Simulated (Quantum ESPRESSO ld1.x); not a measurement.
Results of a calculation; reference values are marked as such.
Species: Fm35+. Configuration: [Kr] 4d10 4f14 5s2 5p3.

Code: ld1.x of Quantum ESPRESSO 7.5. Model: Dirac Kohn-Sham, PBEsol, spin-unpolarised, spherical densities, point nucleus; open shells are shared between the two j in proportion to 2j + 1.

Energy parts (Ry):
part                      energy
total                  -68674.15
kinetic                 89370.67
electron-nucleus      -176594.62
Hartree                 19564.35
exchange-correlation    -1014.55

Orbitals (lengths in bohr, moments of r in powers of bohr; <r^-3> diverges for s and p1/2; r(max) is where P^2 peaks):
| orbital | occ. | eigenvalue (Ry) | r(max) | <r^4> | <r^-3> | small-component weight |
|---|---|---|---|---|---|---|
| 1s1/2 | 2 | -10559.3 | 0.0069 | 1.231e-07 | - | 1.56e-01 |
| 2s1/2 | 2 | -2104.42 | 0.042 | 0.00001594 | - | 3.74e-02 |
| 2p1/2 | 2 | -2036.33 | 0.030 | 8.886e-06 | - | 3.75e-02 |
| 2p3/2 | 4 | -1605.88 | 0.040 | 0.00001965 | 48070 | 3.05e-02 |
| 3s1/2 | 2 | -604.737 | 0.120 | 0.0005641 | - | 1.30e-02 |
| 3p1/2 | 2 | -574.099 | 0.111 | 0.0004711 | - | 1.30e-02 |
| 3p3/2 | 4 | -472.386 | 0.130 | 0.0008358 | 12420 | 1.09e-02 |
| 3d3/2 | 4 | -426.133 | 0.100 | 0.0005155 | 2233 | 1.08e-02 |
| 3d5/2 | 6 | -406.580 | 0.105 | 0.0006032 | 1629 | 1.03e-02 |
| 4s1/2 | 2 | -218.113 | 0.266 | 0.01065 | - | 4.96e-03 |
| 4p1/2 | 2 | -204.005 | 0.262 | 0.01057 | - | 4.86e-03 |
| 4p3/2 | 4 | -175.768 | 0.297 | 0.01724 | 3526 | 4.07e-03 |
| 4d3/2 | 4 | -154.039 | 0.283 | 0.01677 | 610.4 | 3.87e-03 |
| 4d5/2 | 6 | -148.953 | 0.292 | 0.01900 | 433.1 | 3.69e-03 |
| 4f5/2 | 6 | -120.462 | 0.243 | 0.01623 | 114.4 | 3.37e-03 |
| 4f7/2 | 8 | -119.008 | 0.247 | 0.01716 | 106.0 | 3.30e-03 |
| 5s1/2 | 2 | -104.277 | 0.525 | 0.1302 | - | 2.04e-03 |
| 5p1/2 | 1 | -98.0647 | 0.529 | 0.1407 | - | 1.96e-03 |
| 5p3/2 | 2 | -88.8023 | 0.587 | 0.2053 | 1201 | 1.73e-03 |

The highest occupied level is 5p3/2 at -1208.2 eV. The density falls to 0.001 e/bohr^3 at r = 1.28 bohr.

Cost: the run behind this took 0.68 s on one thread (processor not recorded).
